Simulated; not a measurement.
Reactions of `CC(C)[Si](Cl)(Cl)Cl`.

Isolated molecules relaxed with PBE0-D4/def2-TZVP; ΔE leaves out vibrations. CCSD(T)/CBS adds triple-zeta CCSD(T) − MP2 to the extrapolated MP2 energy (def2 sets, frozen cores). This one scheme is used for every species, atoms too. Functionals use def2-TZVPP. Open shells (•) are unrestricted, without spin–orbit coupling. Spin–orbit coupling would lower the free atoms: a little for C, Cl, Si. def2 core potentials past Kr. For I, Te outer-core shells are correlated without core-valence functions, so the limit isn't a true one: a few kJ/mol of doubt a bond, and 10 to 20 or more in all where bonds break to atoms. One conformer a species, not always the lowest.

```tsv
reaction	CCSD(T)/CBS(def2) (kcal/mol)
`CC(C)[Si](Cl)(Cl)Cl` + H₂O → `O[Si](Cl)(Cl)Cl` + propane	-21.7
`CC(C)[Si](Cl)(Cl)Cl` + `C=CCS` → `C=C[Si](Cl)(Cl)Cl` + `CC(C)CS`	?
`CC(C)[Si](Cl)(Cl)Cl` + `C=CC[TeH]` → `Cl[Si](Cl)(Cl)[TeH]` + `C=CCC(C)C`	-9.5
`CC(C)[Si](Cl)(Cl)Cl` → 3 C• + 3 Cl• + 7 H• + Si•	?
`CC(C)[Si](Cl)(Cl)Cl` → `CC(C)Cl` + `Cl[Si]Cl`	71.3
`CC(C)[Si](Cl)(Cl)Cl` + `OBO` → `CC(C)B(O)O` + trichlorosilane	4.3
`CC(C)[Si](Cl)(Cl)Cl` + `N#CCCO` → `N#C[Si](Cl)(Cl)Cl` + `CC(C)CCO`	?
`CC(C)[Si](Cl)(Cl)Cl` + HCl → silicon tetrachloride + propane	-18.2
`CC(C)[Si](Cl)(Cl)Cl` + `FB(F)I` → `FB(F)[Si](Cl)(Cl)Cl` + `CC(C)I`	26.9
`CC(C)[Si](Cl)(Cl)Cl` → Cl₂ + `CC(C)[Si]Cl`	137.0
```

Fill in the missing values. (An estimate is asked.)

The program gave: `CC(C)[Si](Cl)(Cl)Cl` + `C=CCS` → `C=C[Si](Cl)(Cl)Cl` + `CC(C)CS`: -0.8 kcal/mol; `CC(C)[Si](Cl)(Cl)Cl` → 3 C• + 3 Cl• + 7 H• + Si•: +1268.2 kcal/mol; `CC(C)[Si](Cl)(Cl)Cl` + `N#CCCO` → `N#C[Si](Cl)(Cl)Cl` + `CC(C)CCO`: +3.4 kcal/mol.

Largest T1 diagnostic: 0.013, for `Cl[Si]Cl`.

Wall times of runs on species here (2 to 18 atoms): PBE0-D4/def2-TZVPP single point (25 runs), 0.2 to 17 s each on 2 to 4 threads, plus one NVIDIA H100 GPU for 5 of the runs; PBE0-D4/def2-TZVP vibrational analysis (20 runs), 0.8 s to 4.8 min each on 2 to 4 threads, plus one NVIDIA H100 GPU for one of the runs. They ran on various AMD EPYC, Arm Neoverse and Intel Xeon processors (where recorded). Some hosts and some GPUs were shared with other jobs. The program was a development build.
